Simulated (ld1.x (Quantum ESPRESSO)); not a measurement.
# V: RRKJ pseudisation with PBE, scalar-relativistic reference atom.

vanadium, norm-conserving RRKJ (Kleinman–Bylander form), made with ld1.x (Quantum ESPRESSO) 7.5 (PBE, scalar-relativistic). Core [Ar], reference 3d3 4s1 4p0 (charge +1). Waves: 4p (bound, empty): rc 2.50 bohr; 3d (bound): rc 2.35 bohr; 4s (bound): rc 2.15 bohr. Local part: the s channel. Core correction: none. rho0 = 0.005.

All-electron outer shells of the reference configuration (PBE, scalar-relativistic, ld1.x):

| shell | level (eV) | outermost node (bohr) | outermost maximum (bohr) |
| --- | --- | --- | --- |
| 3p | -51.65 | 0.35 | 0.84 |
| 3d | -12.63 | – | 0.90 |
| 4s | -10.90 | 1.17 | 2.59 |
| 4p | -6.83 | 1.29 | 3.20 |

Results:

| Quantity | Value |
| --- | --- |
| Cutoffs needed | 30 Ry and 45 Ry (the cutoffs (Ry, on a coarse ladder) from which the occupation-weighted sum of valence levels, in a spherical-Bessel basis at the reference potential, stays within 10 and 1 mRy of its value at 400 Ry) |
| Ghost test | no extra level below or beside the all-electron valence levels (p, d, s, f tested) (spherical-Bessel basis up to 400 Ry, 20 bohr box) |
| Largest excitation error | +2306 meV (all-electron minus pseudo) for 3d1 4s0 4p0, out of 7 test configurations |

Generation and tests took about 1.3 s on one core of a shared server CPU.
